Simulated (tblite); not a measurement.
A geometry optimisation, step by step.

Compound: C6H8BBrO2.
Bonds: C1–O2, O2–C3, C3–C4 (aromatic), C4–C5 (aromatic), C5–O6 (aromatic), O6–C7 (aromatic), C7–B8, B8–C9, B8–Br10, C3–C7 (aromatic). Hydrogens: H11, H12, H13 on C1; H14 on C4; H15 on C5; H16, H17, H18 on C9.

Computed with GFN2-xTB (tblite), gas phase: L-BFGS steps from a force-field or distance-geometry start until the largest atomic force falls under 0.01 eV/Å. 7 of its 116 geometries are shown.

Step 0: E = -826.2134 eV, largest atomic force 2.818 eV/Å
```
atom  x, y, z in Å  |  force x, y, z in eV/Å
C1      2.297   -1.544    0.341    0.580  -0.145   0.893
O2      1.034   -1.041   -0.035   -0.450  -0.991  -0.076
C3      0.657    0.260   -0.085    0.123   0.009   0.015
C4      1.344    1.439    0.174    2.562   0.704   0.938
C5      0.504    2.503   -0.024    1.235  -0.727   0.273
O6     -0.651    2.003   -0.416   -1.559   2.022  -0.558
C7     -0.610    0.692   -0.466    0.299  -2.248  -0.403
B8     -1.772   -0.265   -0.866   -1.260   1.137  -0.550
C9     -2.686   -0.812    0.312    0.079  -0.291  -0.125
Br10   -2.518   -0.246   -2.748    0.745  -0.137   1.492
H11     3.028   -1.511   -0.489   -0.258   0.293   0.321
H12     2.188   -2.635    0.616   -0.307   1.082  -0.375
H13     2.718   -1.050    1.268   -0.354  -0.180  -0.958
H14     2.396    1.499    0.509   -0.877   0.012  -0.301
H15     0.746    3.549    0.094   -0.596  -0.271  -0.154
H16    -3.713   -0.984   -0.067    0.586  -0.319   0.501
H17    -2.213   -1.752    0.701   -0.748   0.682  -0.204
H18    -2.758   -0.098    1.170    0.201  -0.632  -0.728
```

Step 19: E = -826.9525 eV, largest atomic force 0.141 eV/Å
```
atom  x, y, z in Å  |  force x, y, z in eV/Å
C1      2.248   -1.452    0.359   -0.053   0.045   0.000
O2      0.911   -1.137    0.038   -0.047   0.116   0.017
C3      0.624    0.192   -0.071   -0.071   0.036   0.055
C4      1.434    1.326    0.194    0.043  -0.001   0.025
C5      0.653    2.408   -0.071    0.034   0.009  -0.027
O6     -0.555    2.040   -0.499   -0.004  -0.126   0.047
C7     -0.600    0.677   -0.489   -0.090  -0.093   0.037
B8     -1.907   -0.096   -0.837    0.019  -0.044  -0.033
C9     -2.723   -0.830    0.296    0.030   0.026  -0.066
Br10   -2.423   -0.198   -2.637   -0.115   0.023   0.048
H11     2.914   -1.248   -0.485    0.020   0.055   0.004
H12     2.274   -2.514    0.587   -0.064  -0.047  -0.031
H13     2.579   -0.890    1.234    0.083  -0.002   0.065
H14     2.441    1.353    0.545    0.138  -0.028   0.008
H15     0.837    3.456    0.031    0.055   0.103  -0.054
H16    -3.724   -1.132   -0.011    0.060  -0.080   0.008
H17    -2.175   -1.723    0.605   -0.059  -0.015  -0.052
H18    -2.817   -0.226    1.199    0.023   0.022  -0.051
```

Step 38: E = -827.0894 eV, largest atomic force 0.544 eV/Å
```
atom  x, y, z in Å  |  force x, y, z in eV/Å
C1      2.179   -1.430    0.491   -0.162   0.163   0.175
O2      0.820   -1.060    0.445   -0.400  -0.028  -0.034
C3      0.578    0.233    0.123   -0.111  -0.068  -0.117
C4      1.465    1.331    0.160    0.207  -0.030   0.090
C5      0.760    2.395   -0.304   -0.067   0.059  -0.012
O6     -0.465    2.039   -0.664   -0.140   0.058  -0.075
C7     -0.618    0.708   -0.410   -0.132  -0.327   0.002
B8     -1.931   -0.017   -0.778    0.049   0.014   0.230
C9     -2.642   -1.010    0.224    0.026  -0.080  -0.029
Br10   -2.742    0.400   -2.424   -0.034   0.072   0.019
H11     2.705   -0.948   -0.318    0.421   0.081  -0.335
H12     2.231   -2.504    0.379   -0.090  -0.247  -0.013
H13     2.622   -1.145    1.443    0.140   0.064   0.193
H14     2.484    1.345    0.475    0.129  -0.018   0.136
H15     1.014    3.429   -0.371    0.074   0.183  -0.112
H16    -3.572   -1.423   -0.161   -0.074   0.076  -0.010
H17    -2.036   -1.860    0.529    0.227   0.059  -0.060
H18    -2.861   -0.476    1.152   -0.064  -0.031  -0.048
```

Step 58: E = -827.2330 eV, largest atomic force 0.215 eV/Å
```
atom  x, y, z in Å  |  force x, y, z in eV/Å
C1      2.078   -1.437    0.618    0.009   0.014   0.012
O2      0.739   -0.992    0.527   -0.091  -0.065   0.148
C3      0.551    0.286    0.147    0.077   0.000  -0.113
C4      1.496    1.343    0.103   -0.054   0.066  -0.035
C5      0.849    2.377   -0.512   -0.058   0.096   0.035
O6     -0.394    2.052   -0.830   -0.034   0.067   0.025
C7     -0.634    0.763   -0.422    0.042   0.118  -0.015
B8     -2.017    0.149   -0.617    0.028  -0.139  -0.162
C9     -2.502   -1.145    0.140   -0.050   0.005   0.060
Br10   -3.189    0.941   -1.879    0.094   0.086   0.130
H11     2.694   -0.951   -0.139    0.091  -0.031  -0.047
H12     2.063   -2.512    0.437   -0.041   0.019   0.042
H13     2.503   -1.245    1.608   -0.059   0.056   0.012
H14     2.489    1.381    0.507   -0.040  -0.141  -0.102
H15     1.179    3.372   -0.760   -0.041  -0.132   0.055
H16    -3.296   -1.665   -0.402    0.145  -0.054   0.057
H17    -1.688   -1.838    0.353   -0.089   0.035  -0.043
H18    -2.932   -0.874    1.109    0.069   0.000  -0.061
```

Step 77: E = -827.3257 eV, largest atomic force 0.104 eV/Å
```
atom  x, y, z in Å  |  force x, y, z in eV/Å
C1      1.989   -1.438    0.718    0.012   0.004   0.015
O2      0.685   -1.019    0.369    0.079   0.039  -0.032
C3      0.543    0.269    0.001    0.050   0.053  -0.026
C4      1.513    1.296   -0.049    0.004   0.081   0.042
C5      0.855    2.396   -0.524   -0.010   0.022  -0.004
O6     -0.416    2.132   -0.774    0.006  -0.019   0.017
C7     -0.658    0.822   -0.453    0.006  -0.035  -0.015
B8     -2.041    0.208   -0.578   -0.102   0.012  -0.013
C9     -2.366   -1.203    0.035   -0.076  -0.023   0.015
Br10   -3.418    1.221   -1.387    0.051  -0.009   0.017
H11     2.719   -1.180   -0.054   -0.037   0.013  -0.025
H12     1.943   -2.521    0.816   -0.033   0.016   0.037
H13     2.296   -0.994    1.669    0.032   0.000   0.022
H14     2.541    1.263    0.249    0.002  -0.063  -0.031
H15     1.195    3.397   -0.710    0.022  -0.036  -0.001
H16    -3.037   -1.809   -0.575    0.041   0.046  -0.014
H17    -1.469   -1.776    0.247   -0.038  -0.064  -0.013
H18    -2.882   -1.055    0.987   -0.012  -0.039   0.012
```

Step 96: E = -827.3460 eV, largest atomic force 0.076 eV/Å
```
atom  x, y, z in Å  |  force x, y, z in eV/Å
C1      2.009   -1.411    0.772    0.018  -0.029   0.014
O2      0.718   -1.012    0.365   -0.002   0.006   0.000
C3      0.568    0.271   -0.011   -0.025   0.003   0.035
C4      1.539    1.293   -0.116    0.002  -0.013   0.017
C5      0.857    2.398   -0.541    0.007  -0.023  -0.002
O6     -0.429    2.142   -0.709   -0.001  -0.005   0.015
C7     -0.659    0.828   -0.383   -0.007  -0.020  -0.048
B8     -2.053    0.225   -0.487   -0.005   0.009  -0.032
C9     -2.401   -1.243   -0.024    0.019   0.063  -0.038
Br10   -3.424    1.322   -1.189    0.004  -0.012   0.031
H11     2.740   -1.295   -0.033   -0.005   0.042  -0.013
H12     1.926   -2.465    1.028   -0.010  -0.025   0.019
H13     2.335   -0.848    1.651    0.027   0.017  -0.014
H14     2.587    1.233    0.091   -0.002  -0.004   0.004
H15     1.202    3.395   -0.746   -0.034  -0.017  -0.012
H16    -3.045   -1.764   -0.733   -0.018   0.032  -0.028
H17    -1.519   -1.853    0.140    0.019  -0.008   0.040
H18    -2.959   -1.210    0.913    0.013  -0.017   0.014
```

Step 115: E = -827.3510 eV, largest atomic force 0.007 eV/Å
```
atom  x, y, z in Å  |  force x, y, z in eV/Å
C1      2.015   -1.398    0.799    0.002  -0.001   0.000
O2      0.713   -1.005    0.421    0.001  -0.003   0.000
C3      0.563    0.267    0.009    0.002   0.002   0.005
C4      1.540    1.281   -0.122   -0.003   0.002   0.000
C5      0.864    2.378   -0.575   -0.003   0.001  -0.002
O6     -0.424    2.127   -0.730   -0.002   0.004  -0.001
C7     -0.660    0.822   -0.378    0.002   0.001   0.000
B8     -2.062    0.239   -0.453    0.001  -0.002  -0.002
C9     -2.402   -1.249   -0.064    0.000  -0.003   0.005
Br10   -3.455    1.380   -1.026    0.000   0.004  -0.001
H11     2.718   -1.299   -0.033   -0.002  -0.004  -0.005
H12     1.938   -2.445    1.087    0.001   0.001   0.001
H13     2.374   -0.810    1.650    0.002   0.002  -0.001
H14     2.588    1.219    0.084    0.001  -0.001   0.004
H15     1.208    3.367   -0.812    0.004   0.000   0.001
H16    -3.026   -1.729   -0.819   -0.005  -0.005   0.001
H17    -1.520   -1.862    0.089    0.000   0.005   0.003
H18    -2.982   -1.276    0.860   -0.001  -0.002  -0.006
```

Q: Summarise the path.

A: The energy falls by 1.1376 eV from step 0 to step 115; nine tenths of that is first reached at step 59. It falls at every step. The largest force goes from 2.818 to 0.007 eV/Å. Among the bonds B8–Br10 changes most, from 2.024 to 1.890 Å; the atoms move by 0.916 Å rms after alignment.

Q: Follow the three bonds and two angles with the largest change from start to end.

A: 
| step | E above end (eV) | largest force (eV/Å) | B8–Br10 (Å) | O6–C7 (Å) | C1–H12 (Å) | C1–O2–C3 (°) | O6–C5–H15 (°) |
| --- | --- | --- | --- | --- | --- | --- | --- |
| 0 | 1.1376 | 2.818 | 2.024 | 1.313 | 1.131 | 126.9 | 126.6 |
| 5 | 0.5098 | 0.320 | 1.862 | 1.358 | 1.094 | 122.8 | 118.8 |
| 10 | 0.4610 | 0.210 | 1.877 | 1.364 | 1.089 | 120.2 | 115.1 |
| 15 | 0.4273 | 0.205 | 1.872 | 1.361 | 1.092 | 117.7 | 116.9 |
| 20 | 0.3949 | 0.132 | 1.873 | 1.364 | 1.089 | 115.9 | 117.3 |
| 25 | 0.3778 | 0.116 | 1.877 | 1.365 | 1.088 | 115.0 | 117.8 |
| 30 | 0.3584 | 0.243 | 1.874 | 1.367 | 1.088 | 115.0 | 117.1 |
| 35 | 0.2869 | 0.349 | 1.891 | 1.370 | 1.091 | 114.1 | 117.2 |
| 40 | 0.2371 | 0.272 | 1.884 | 1.370 | 1.092 | 114.9 | 117.4 |
| 45 | 0.1909 | 0.177 | 1.892 | 1.371 | 1.088 | 115.4 | 118.2 |
| 50 | 0.1649 | 0.219 | 1.886 | 1.371 | 1.092 | 116.6 | 116.4 |
| 55 | 0.1372 | 0.227 | 1.890 | 1.373 | 1.090 | 116.6 | 117.6 |
| 60 | 0.0967 | 0.257 | 1.897 | 1.370 | 1.091 | 116.6 | 117.8 |
| 65 | 0.0547 | 0.181 | 1.892 | 1.376 | 1.087 | 116.5 | 118.4 |
| 70 | 0.0376 | 0.114 | 1.887 | 1.373 | 1.089 | 117.3 | 118.0 |
| 75 | 0.0301 | 0.155 | 1.886 | 1.371 | 1.088 | 117.1 | 117.0 |
| 80 | 0.0213 | 0.103 | 1.886 | 1.371 | 1.089 | 116.8 | 117.8 |
| 85 | 0.0150 | 0.097 | 1.893 | 1.371 | 1.088 | 116.6 | 117.4 |
| 90 | 0.0096 | 0.079 | 1.888 | 1.372 | 1.090 | 117.3 | 117.1 |
| 95 | 0.0058 | 0.061 | 1.891 | 1.373 | 1.088 | 117.0 | 117.8 |
| 100 | 0.0026 | 0.057 | 1.889 | 1.373 | 1.089 | 116.9 | 117.8 |
| 105 | 0.0006 | 0.054 | 1.890 | 1.372 | 1.089 | 116.5 | 117.6 |
| 110 | 0.0001 | 0.014 | 1.890 | 1.372 | 1.088 | 116.6 | 117.5 |
| 115 | 0.0000 | 0.007 | 1.890 | 1.372 | 1.088 | 116.6 | 117.5 |

The cost below is that of the whole relaxation. The run took 4.5 s wall, 3.5 s CPU on one thread, Intel Xeon at 2.50 GHz (x86_64), shared host with 64 logical CPUs at a one-minute load of 56.
